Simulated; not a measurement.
Species: La+. Configuration: [Xe] 5d2. All-electron calculation, Dirac Kohn-Sham, AM05, spin-unpolarised, spherical densities, finite nucleus; open shells fill j = l - 1/2 first; Fermi nuclear charge, rms radius 4.855 fm. Program: a radial shooting solver on a logarithmic mesh with Libxc functionals.

X-ray form factor f0, the Fourier transform of the density (f0(0) = 56):

| sin(theta)/lambda (1/angstrom) | f0 (electrons) |
|---|---|
| 0.05 | 54.944 |
| 0.1 | 52.250 |
| 0.15 | 48.814 |
| 0.2 | 45.297 |
| 0.25 | 42.033 |
| 0.3 | 39.140 |
| 0.4 | 34.380 |
| 0.5 | 30.541 |
| 0.6 | 27.250 |
| 0.8 | 22.037 |
| 1 | 18.559 |
| 1.25 | 15.724 |
| 1.5 | 13.473 |
| 2 | 9.547 |

Time and hardware: the calculation behind this took 0.15 s of wall time on one thread (processor not recorded).
